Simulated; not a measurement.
Pu+, configuration [Rn] 5f6 7s1 (the NIST ground configuration). Method: scalar-relativistic Kohn-Sham, BLYP, spin-polarised, spherical densities, finite nucleus; open shells are filled with parallel spins first (spin-orbit coupling, left out, can overturn this in heavy ions); Fermi nuclear charge, rms radius 5.8948 fm; computed with a radial shooting solver on a logarithmic mesh with Libxc functionals.

Radial electron density D(r) = 4 pi r^2 rho(r):

r (bohr)   D(r) (e/bohr)  spin D(r)
0.0005334          10.70   0.000240
0.0006259          13.32   0.000298
0.0007345          16.51   0.000367
0.000862           20.39   0.000451
0.001012           25.05   0.000549
0.001187           30.61   0.000665
0.001393           37.18   0.000799
0.001622           44.43   0.000942
0.001903           53.16    0.00111
0.002233           62.99    0.00129
0.002621           73.83    0.00147
0.003076           85.41    0.00164
0.003609           97.33    0.00178
0.004235           109.0    0.00187
0.00497            119.6    0.00189
0.005833           128.4    0.00180
0.006845           134.3    0.00158
0.008032           136.7    0.00121
0.009426           135.4   0.000730
0.01097            131.3   0.000211
0.01288            125.6  -0.000295
0.01511            120.8  -0.000611
0.01773            120.2  -0.000588
0.02081            126.4  -0.000148
0.02442            140.0   0.000602
0.02866            158.5    0.00129
0.03363            176.2    0.00133
0.03947            185.6   0.000265
0.04632            182.1   -0.00144
0.05435            167.7   -0.00130
0.06378            152.1    0.00643
0.07485            147.5     0.0315
0.08714            157.5     0.0841
0.1023             174.1      0.186
0.12               178.9      0.352
0.1408             160.8      0.587
0.1653             130.5      0.867
0.1939             111.9       1.11
0.2276             116.6       1.21
0.2671             129.3       1.03
0.3134             125.2      0.604
0.3678             98.47      0.148
0.4316             66.82    0.00524
0.5065             48.15      0.463
0.5944             42.84       1.57
0.6919             40.22       2.96
0.812              33.61       4.30
0.9529             24.95       5.02
1.118              18.13       4.92
1.312              13.82       4.15
1.54               10.59       3.04
1.807              7.474       1.99
2.121              4.658       1.26
2.489              2.596      0.861
2.92               1.378      0.658
3.427             0.7520      0.515
4.022             0.4224      0.362
4.682             0.2302      0.218
5.494             0.1032      0.102
6.448            0.03637     0.0362
7.566           0.009554    0.00955
8.879           0.001780    0.00178
10.42          0.0002231   0.000223

D(r) has 4 maxima, at r = 0.00823, 0.0411, 0.115, 0.282 bohr, and minima at 0.0166, 0.0725, 0.202 bohr, inside which lie 1.83, 10.82, 30.12 electrons.

Cost: the run behind this took 0.47 s (wall time) on one thread (processor not recorded).
